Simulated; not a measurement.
The numbers below are computed, except where a source is named.
Bi3+, configuration [Xe] 4f14 5d9 6s2 6p1 (not the ground configuration). Level of theory: scalar-relativistic Kohn-Sham, PBE, spin-unpolarised, spherical densities, finite nucleus; Fermi nuclear charge, rms radius 5.5211 fm (a radial shooting solver on a logarithmic mesh with Libxc functionals).

Normalised radial functions P(r) = r R(r), r in bohr:

```
   r/bohr * 5p (the largest magnitude, 1.23, reaches the edge; | marks zero)
 0.001137                             *
 0.001334                             *
 0.001566                             *
 0.001823                             *
 0.002139                             *
 0.002511                             *
 0.002946                             *
  0.00343                             |*
 0.004025                             |*
 0.004724                             |*
 0.005543                             |*
 0.006453                             |*
 0.007573                             | *
 0.008887                             | *
  0.01043                             |  *
  0.01214                             |  *
  0.01425                             |   *
  0.01672                             |    *
  0.01962                             |     *
  0.02302                             |     *
   0.0268                             |      *
  0.03145                             |      *
  0.03691                             |      *
  0.04332                             |     *
  0.05043                             |    *
  0.05918                             |  *
  0.06945                             *
   0.0815                         *   |
  0.09487                      *      |
   0.1113                   *         |
   0.1307                   *         |
   0.1533                     *       |
   0.1785                         *   |
   0.2095                             |  *
   0.2458                             |        *
   0.2885                             |             *
   0.3358                             |              *
   0.3941                             |         *
   0.4625                             | *
   0.5427                    *        |
   0.6369          *                  |
   0.7414    *                        |
   0.8701  *                          |
    1.021    *                        |
    1.198          *                  |
    1.395                *            |
    1.637                     *       |
    1.921                         *   |
    2.254                           * |
    2.624                            *|
     3.08                             *
    3.614                             *
    4.241                             *
    4.937                             *
    5.794                             *
    6.799                             *
    7.979                             *
    9.289                             *
     10.9                             *
    12.79                             *
```

5p: eigenvalue -129.84 eV, 3 radial nodes at r = 0.0683, 0.197, 0.476 bohr, <r> = 0.942 bohr, 90 % of the charge inside 1.35 bohr.

The calculation behind this took 0.23 s of wall time on one thread (processor not recorded).
